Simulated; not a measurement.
Total energies of ZnMe(nPr) (C4H10Zn) from the program at PBE-D4/def2-TZVP, gas phase (1 Eh = 27.2114 eV = 2625.5 kJ/mol). The reference geometry is relaxed at PBE-D4/def2-SVP.

```xyz
15

Zn   -0.980   -1.034   -0.790
C    -1.732   -1.986   -2.316
H    -0.942   -2.495   -2.906
H    -2.268   -1.296   -3.001
H    -2.457   -2.762   -1.991
C    -0.225   -0.079    0.745
C     0.909    0.904    0.410
C     1.472    1.631    1.637
H     0.135   -0.832    1.483
H    -1.052    0.462    1.261
H     0.554    1.661   -0.325
H     1.739    0.369   -0.103
H     1.878    0.909    2.376
H     2.288    2.334    1.368
H     0.680    2.215    2.152
```

```tsv
state	geometry	energy (Eh)
charge 0 singlet	reference	-1937.39670
charge 1 doublet	reference	-1937.08310
free Zn atom (singlet)	–	-1779.12986
free C atom (triplet)	–	-37.79597
free H atom (doublet)	–	-0.49962
```

Task: Work out the vertical ionisation energy to the doublet.

Result: E(charge 1 doublet) − E(charge 0 singlet) = -1937.08310 − (-1937.39670) = 0.31360 Eh = 8.53 eV. For comparison, −ε of the highest occupied level is 5.71 eV at this level, 2.82 eV less.

Task: What is the binding energy per atom against free atoms?

Result: Atoms: 1 × (-1779.12986) + 4 × (-37.79597) + 10 × (-0.49962) = -1935.30994 Eh. Binding: -1935.30994 − (-1937.39670) = 2.08676 Eh = 56.78 eV, or 3.79 eV for each of 15 atoms (no zero-point energy, no counterpoise term).

Cost: of two timed runs behind this (PBE-D4/def2-TZVP single point; inputs of 15 atoms), the shorter took 1.4 s of wall time and the longer 2.1 s, on 4 threads of Intel Xeon 6975P-C. Launch command: `dft run in.yaml --threads 4 --pin off --events-out ev --progress --plain --max-ram 8704MiB`. The hosts were shared with other jobs. The program was a development build.
